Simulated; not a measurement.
Species: C3H6N, SMILES `C=C[N+]C` (charge 1, multiplicity 3).

Problem. Give a relaxed geometry from B3LYP-D3(BJ)/def2-TZVP.

Solution. One answer among several that fit: the end point of this relaxation (other conformers can exist; outside a Z-matrix the atoms follow the SMILES, hydrogens last).
Bonded distances (Å): C1–C2 1.394, C1–H5 1.081, C1–H6 1.080, C2–N3 1.283, C2–H7 1.097, N3–C4 1.401, C4–H8 1.093, C4–H9 1.093, C4–H10 1.103. Bond angles (°): C2–C1–H5 121.0, C2–C1–H6 119.3, H5–C1–H6 119.7, C1–C2–N3 124.2, C1–C2–H7 120.4, N3–C2–H7 115.4, C2–N3–C4 151.7, N3–C4–H8 110.1, N3–C4–H9 110.1, N3–C4–H10 107.9, H8–C4–H9 110.8, H8–C4–H10 108.9, H9–C4–H10 108.9.
